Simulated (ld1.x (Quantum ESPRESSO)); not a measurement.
**Configuration tests for cerium (Ce) (TM)**

| Item | Value |
| --- | --- |
| Element | cerium (Ce) |
| Generator | ld1.x (Quantum ESPRESSO) 7.5 |
| Type | norm-conserving Troullier–Martins (Kleinman–Bylander form) |
| Functional | PBEsol |
| Relativity | scalar-relativistic |
| Frozen core | [Kr] 4d10 4f1 |
| Valence charge | 11 |
| Reference configuration | 5s2 5p6 5d1.5 6s1.5 6p0 |
| Partial waves | 5s (bound): rc 2.60 bohr; 5p (bound): rc 2.10 bohr; 5d (bound): rc 2.20 bohr |
| Local potential | the d channel |
| Core correction | a·sin(br)/r model core inside 2.20 bohr |

Occupied shells without a wave of their own: 6s. They enter only through the test configuration that unscreens the potential, and ld1.x also counts them in the model core charge.

Energies are relative to the spin-unpolarised reference configuration 5s2 5p6 5d1.5 6s1.5 6p0; without spin polarisation the order of configurations can differ from experiment.

ld1.x takes every shell without a wave as core, so the model core holds the 6s electrons as well and exchange and correlation see them twice. This cancels in the reference configuration, but the file is broken for other ones, and its errors say nothing about a proper core correction.

```
valence configuration  charge  ΔE all-electron (eV)  error AE − PS (meV)
  5s2 5p6 5d1 6s2 6p0       0                -0.403                 -340
  5s2 5p6 5d1 6s1 6p0      +1                 5.700                 +365
  5s2 5p6 5d1 6s0 6p0      +2                16.737                +1188
  5s1 5p6 5d1 6s2 6p0      +1                45.367                 -986
  5s2 5p6 5d0 6s2 6p1       0                 1.914                 -420
  5s2 5p6 5d1 6s1 6p1       0                 2.077                 +397
  5s2 5p6 5d0 6s2 6p0      +1                 6.023                 -554
```

Levels in the configuration 5s2 5p6 5d1 6s1 6p0:

| level | all-electron (eV) | pseudo (eV) |
| --- | --- | --- |
| 5s | -46.535 | -46.393 |
| 5p | -29.131 | -28.988 |
| 5d | -8.585 | -8.506 |
| 6s | -8.517 | -7.738 |

ld1.x printed “convergence not achieved” for 7 of the counted tests; their residual had stalled under 1e-8, short of the target of 1e-14.

The potential misses its own reference levels by up to 0.6 eV.

Run time: the calculation behind this needed 4.9 s of wall time on one thread (processor not recorded).
